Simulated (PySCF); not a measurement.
Ligand exchange on a metal centre used in film growth or etching (Zn CH3-OCH3). All species are isolated molecules in the gas phase. One relaxed conformer stands for each flexible species; it need not be the lowest.

Level of theory: TPSSh-D3(BJ)/def2-TZVP // PBE-D3(BJ)/def2-SVP (PySCF). All candidates: neutral, multiplicity 1. 

| Quantity | Result |
|---|---|
| LUMO | -0.09 eV |
| HOMO | -6.51 eV |
| HOMO–LUMO gap | 6.42 eV |

**Question.** Say which member has these values.
A. [Zn(OCH3)2]
B. [Zn(CH3)(OCH3)]
C. [Zn(CH3)2]

**Answer.** C, [Zn(CH3)2]. The others give [Zn(CH3)(OCH3)]: -0.63 eV, -6.30 eV, 5.66 eV; [Zn(OCH3)2]: -1.52 eV, -6.46 eV, 4.94 eV
